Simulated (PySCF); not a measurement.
Identify the unknown among the candidates.

All candidates are C5H11Al.

| technique | computed result |
| --- | --- |
| UV, first state | lowest singlet excitation: 4.15 eV (299 nm, f = 0.000) [TDDFT B3LYP/def2-SVPD] |
| Triplet | lowest triplet excitation (Tamm–Dancoff): 3.91 eV [TDA B3LYP/def2-SVPD] |
| Rotational structure | rotational constants A, B, C: 4.144, 2.473, 1.678 GHz [PBE0-D3(BJ)/def2-SVP] |
| Polarisability | 87.2 au [B3LYP/def2-SVPD] |
| 13C NMR | chemical shifts (computed TMS as zero) by class: 40.7 (1 C), 29.3 (1 C), 25.5 (1 C), 17.2 (1 C), 14.1 (1 C) ppm [GIAO PBE0/pcSseg-1] |
| 1H NMR | chemical shifts (computed TMS as zero) by class: 5.73 (1 H), 2.27 (1 H), 2.10 (1 H), 1.32 (3 H), 1.21 (1 H), 0.95 (1 H), 0.74 (1 H), -0.04 (1 H), -0.06 (1 H) ppm [GIAO PBE0/pcSseg-1] |
| Valence photoelectron | vertical ionisation energy: 8.54 eV [ΔSCF B3LYP/def2-SVPD] |

Electronic properties: PySCF, gas phase, density fitting. Levels stand in brackets. The structure is a single PBE0-D3(BJ)/def2-SVP conformer in the gas phase; no vibrational or solvent corrections. NMR values are class means; diastereotopic atoms form classes of their own.

Task: Which candidate is it?
A. `C[C@@H]1CC[CH2][AlH]1`
B. `C[C]1([AlH2])CCC1`
C. `C[CH2][AlH][CH]1CC1`
D. `[CH3][Al]1[CH2]CC[CH2]1`

Result: A. It is `C[C@@H]1CC[CH2][AlH]1`. Numbering: `[CH3:1][C@@H:2]1[CH2:3][CH2:4][CH2:5][AlH:6]1`. 5 carbons fall into 5 classes; from least to most shielded: ring CH2 carbon [C3] (40.7 ppm), ring CH2 carbon [C4] (29.3 ppm), sp3 CH carbon [C2] (25.5 ppm), methyl carbon [C1] (17.2 ppm), ring CH2 carbon [C5] (14.1 ppm). Hydrogen classes from least to most shielded: 1 H on an aluminium bonded to 2 C and H, Al6 (5.73 ppm), 1 H on a ring CH2 carbon, C4 (2.27 ppm), 1 H on a ring CH2 carbon, C3 (2.10 ppm), 3 H on a methyl carbon, C1 (1.32 ppm, a mean of values up to 0.7 ppm apart in this geometry), 1 H on a ring CH2 carbon, C4 (1.21 ppm), 1 H on a ring CH2 carbon, C3 (0.95 ppm), 1 H on a ring CH2 carbon, C5 (0.74 ppm), 1 H on an sp3 CH carbon, C2 (-0.04 ppm), 1 H on a ring CH2 carbon, C5 (-0.06 ppm). S1 is mainly HOMO→LUMO (weight 1.00); the largest Löwdin shares of the orbital it empties are 0.30 on the sp3 CH carbon, 0.18 on the aluminium bonded to 2 C and H, 0.17 on a ring CH2 carbon and 0.08 on the methyl carbon, of the orbital it fills 0.56 on the aluminium bonded to 2 C and H, 0.12 on the Al–H hydrogen, 0.09 on a ring CH2 carbon and 0.09 on the sp3 CH carbon. The optimised geometry has point group C1 and is an asymmetric top.

The others, at the same levels:
- `C[CH2][AlH][CH]1CC1` fails: it has 4 carbon classes against 5; its computed 13C shifts are 10.5 (1 C), 7.1 (1 C), 1.6 (2 C), -4.5 (1 C) ppm, 1H shifts are 4.74 (1 H), 1.22 (3 H), 0.69 (2 H), 0.41 (2 H), 0.39 (2 H), -0.80 (1 H) ppm and rotational constant A is 10.085 GHz (against 4.144 GHz).
- `C[C]1([AlH2])CCC1` fails: it has 4 carbon classes against 5; its computed 13C shifts are 36.5 (2 C), 29.3 (1 C), 22.7 (1 C), 22.7 (1 C) ppm, 1H shifts are 5.53 (2 H), 2.26 (2 H), 1.72 (1 H), 1.57 (2 H), 1.21 (1 H), 1.09 (3 H) ppm and rotational constant A is 3.662 GHz (against 4.144 GHz).
- `[CH3][Al]1[CH2]CC[CH2]1` fails: it has 3 carbon classes against 5; its computed 13C shifts are 30.2 (2 C), 10.9 (2 C), -9.1 (1 C) ppm, 1H shifts are 1.58 (4 H), 0.11 (4 H), -0.08 (3 H) ppm and rotational constant A is 5.160 GHz (against 4.144 GHz).

Each candidate is one conformer, not necessarily the lowest. Dipoles, sizes and rotational constants follow the conformer. The torsions of the flexible species, by atom-mapped SMILES:
- `[CH3:1][CH2:2][AlH:3][CH:4]1[CH2:5][CH2:6]1`: C1–C2–Al3–C4 -164°, C2–Al3–C4–C5 -142°

The conformers of `C[C@@H]1CC[CH2][AlH]1` and `[CH3][Al]1[CH2]CC[CH2]1` aren't listed.

Wall time of the runs with 17 atoms in the input: PBE0/pcSseg-1 NMR shielding (4 runs), 29 to 59 s each; PBE0-D3(BJ)/def2-SVP geometry optimisation (4 runs), 72 s to 2.9 min each; TDDFT B3LYP/def2-SVPD, 3.7 min. They ran on one thread of Intel Xeon at 2.5 GHz (where recorded). Each time covers all that its run computed. Some hosts were shared, so the times are rough.
